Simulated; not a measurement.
Geometry optimisation, RKS PBE/def2-SVP.

Input file:

```yaml
crystal:
  periodic: [false, false, false]
  atoms:
    - { symbol: O, position_ang: [-1.55162, 0.05467, -1.37618] }
    - { symbol: C, position_ang: [-0.98727, 0.51234, -0.35649] }
    - { symbol: C, position_ang: [0.17009, 0.08843, 0.25109] }
    - { symbol: Si, position_ang: [1.10207, -1.32414, -0.41902] }
    - { symbol: H, position_ang: [-2.24728, -5.0e-05, -2.07844] }
    - { symbol: H, position_ang: [0.4792, 0.64601, 1.14257] }
    - { symbol: H, position_ang: [2.27919, -1.38004, 0.61101] }
total_charge: -1
basis:
  gaussian: { orbitals: def2-SVP }
hamiltonian:
  xc: pbe
relax:
  f_tol: 0.02
  max_steps: 50
output:
  orbitals: {}
```

Command:

```bash
$ dft run input.yaml --threads 1 --pin off --max-ram 2048MiB --backend cpu --events-out ev --progress --plain --runs-dir out
```

Task: Where does it end, and by what steps?

Result: The forces met the threshold. Limits of this set-up: an anion without diffuse functions, the dipole of an ion depends on the origin. After 11 steps the energy has fallen by 2.105 eV; H5 moved furthest, 0.35 Å.

| step | energy less start (eV) | largest force component (eV/Å) | accepted |
| --- | --- | --- | --- |
| 0 | 0.0000 | 6.761 | yes |
| 1 | -1.0861 | 2.771 | yes |
| 2 | -1.5826 | 1.984 | yes |
| 3 | -1.8057 | 2.100 | yes |
| 4 | -1.7730 | 2.679 | no |
| 5 | -2.0488 | 0.439 | yes |
| 6 | -2.0790 | 0.265 | yes |
| 7 | -2.0982 | 0.357 | yes |
| 8 | -2.1034 | 0.122 | yes |
| 9 | -2.1029 | 0.092 | no |
| 10 | -2.1044 | 0.026 | yes |
| 11 | -2.1045 | 0.012 | yes |

```xyz
7
Properties=species:S:1:pos:R:3
O -1.330 0.029 -1.631
C -1.142 0.408 -0.307
C 0.164 0.076 0.131
Si 1.110 -1.415 -0.393
H -2.283 0.165 -1.769
H 0.453 0.593 1.072
H 2.271 -1.259 0.672
```

Run time: 24 s on 1 thread of Arm Neoverse V2 (shared host), peak memory 0.15 GiB.
